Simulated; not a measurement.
Calculated with an electronic-structure code (gas phase, PBE0-D4/def2-TZVP geometries, no zero-point term in ΔE). CBS: MP2 limit from def2 TZ/QZ plus the TZ coupled-cluster correction, frozen cores. DFT in def2-TZVPP. def2 core potentials past Kr. For In, Se, Te outer-core shells are correlated without core-valence functions, which leaves a few kJ/mol of doubt a bond. Scalar relativity is left out up to krypton. One conformer a species, not always the lowest.

Reaction (formal exchange of groups at the Se–C bond): `CC([SeH])[TeH]` + `[F][InH2]` → `[F][InH][SeH]` + `CC[TeH]`

Q: Is it downhill or uphill in electronic energy at CCSD(T)/CBS, and by how much? (Estimate.)

A: the program gave: Downhill: ΔE = -157.0 kJ/mol.

Q: What do these levels give: r2SCAN, PBE0, HF/def2-SVP, MP2/def2-SVP, MP2/def2-TZVPP, SCS-MP2/def2-QZVPP? (Estimate.)

A: Computed: r2SCAN -162.8, PBE0 -163.5, HF/def2-SVP -181.4, MP2/def2-SVP -161.2, MP2/def2-TZVPP -149.9, SCS-MP2/def2-QZVPP -153.1 kJ/mol.

Largest T1 diagnostic among the species: 0.016.

Leaving LDA and LC-ωPBE aside and taking each functional with its dispersion term where it has one, the values, not all of them listed here, spread over 17.8 kJ/mol, from r2SCAN0-D4 to revPBE-D4. LDA lies +10.5 kJ/mol from PBE without D4. In def2-TZVPP, CCSD(T) changes the Hartree–Fock value by +27.8 kJ/mol (the triples alone add +3.8 kJ/mol) and MP2 changes it by +29.8 kJ/mol.

Wall times of runs on species here (4 to 10 atoms): revPBE-D4/def2-TZVPP single point (4 runs), 0.8 to 3.2 s each; LC-wPBE/def2-TZVPP single point (2 runs), 4.1 to 4.2 s each; PBE0-D4/def2-TZVP relaxation (4 runs), 6 to 64 s each; PBE0-D4/def2-TZVP vibrational analysis (4 runs), 18 s to 4.3 min each. They ran on 2 to 4 threads of AMD EPYC 7R13 or AMD EPYC 7R43 (where recorded). Some hosts were shared with other jobs. The program was a development build.
